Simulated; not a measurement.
The numbers below are computed, except where a source is named.
Fr2+, 85 electrons, occupied as [Hg] 6p5.

Level of theory: non-relativistic Kohn-Sham, LB94 model potential, spin-polarised, spherical densities, point nucleus; open shells are filled with parallel spins first (spin-orbit coupling, left out, can overturn this in heavy ions); relativity is left out, which matters for an element this heavy (a radial shooting solver on a logarithmic mesh with Libxc functionals).

Energy parts (eV):
part                   energy
kinetic             612779.92
electron-nucleus  -1453246.72
Hartree             239629.42
(The LB94 potential has no energy functional, so no total or exchange-correlation energy is given.)

Orbitals (lengths in bohr, moments of r in powers of bohr; <r^-3> diverges for s and p1/2; r(90%) holds 90 % of the orbital's charge):
orbital  occ.  eigenvalue (eV)       <r^4>  <r^-3>  r(90%)      <r^2>
1s up       1        -89639.20   4.093e-07       -  0.0309  0.0004033
1s down     1        -89639.20   4.093e-07       -  0.0309  0.0004033
2s up       1        -15368.24  0.00006464       -   0.112   0.006218
2s down     1        -15368.23  0.00006464       -   0.112   0.006218
2p up       3        -14844.53  0.00004016   23720  0.0991   0.004570
2p down     3        -14844.51  0.00004016   23720  0.0991   0.004570
3s up       1        -3799.369    0.002116       -   0.265    0.03779
3s down     1        -3799.353    0.002116       -   0.265    0.03780
3p up       3        -3544.477    0.001846    5294   0.257    0.03458
3p down     3        -3544.458    0.001846    5294   0.257    0.03458
3d up       5        -3066.681    0.001195   957.3   0.232    0.02631
3d down     5        -3066.665    0.001195   957.3   0.232    0.02631
4s up       1        -925.7588     0.04341       -   0.561     0.1748
4s down     1        -925.7421     0.04341       -   0.561     0.1748
4p up       3        -810.6047     0.04533    1309   0.569     0.1767
4p down     3        -810.5887     0.04533    1309   0.569     0.1767
4d up       5        -596.5135     0.04911   215.3   0.583     0.1786
4d down     5        -596.5001     0.04911   215.3   0.583     0.1786
4f up       7        -302.7579     0.05709   53.08   0.604     0.1774
4f down     7        -302.7443     0.05709   53.08   0.604     0.1774
5s up       1        -200.6567      0.8688       -    1.19     0.7846
5s down     1        -200.6177      0.8706       -    1.19     0.7853
5p up       3        -158.7284       1.103   286.5    1.26     0.8751
5p down     3        -158.7131       1.106   286.2    1.26     0.8762
5d up       5         -87.3804       2.099   36.78    1.48      1.170
5d down     5         -87.4359       2.105   36.68    1.48      1.172
5f up       0         -16.0247       49.86   2.686    3.28      4.772
5f down     0         -16.0168       46.89   2.753    3.22      4.620
6s up       1         -42.9812       24.66       -    2.75      4.127
6s down     1         -42.9782       24.17       -    2.73      4.086
6p up       3         -32.0665       43.26   43.14    3.17      5.413
6p down     2         -31.9373       42.46   44.17    3.15      5.358
7s up       0         -16.1499       491.8       -    5.78      18.91
7s down     0         -15.9702       498.5       -    5.80      19.04

The highest occupied level is 6p down at -31.937 eV. Spin moment in Bohr magnetons: 1. For comparison, the ionisation energy in NIST's Atomic Spectra Database is 34 eV (semi-empirical). In exact Kohn-Sham theory the highest level is minus the ionisation energy, but local and semilocal functionals leave it too shallow, through self-interaction and a potential that decays too fast; potentials with the right tail come closer. Summed over all electrons, <r^2> = 59.97 bohr^2, which gives a Langevin (diamagnetic) susceptibility term of -47.5 x 10^-6 cm^3/mol. The density falls to 0.001 e/bohr^3 at r = 4.04 bohr. The electron density at the nucleus is 4.745e+05 e/bohr^3. The spin density at the nucleus is -0.746 e/bohr^3 (1s -0.061, 2s 0.055, 3s 0.043, 4s 0.076, 5s 0.197, 6s -1.057).

Time and hardware: the calculation behind this took 0.42 s of wall time on one thread (processor not recorded).
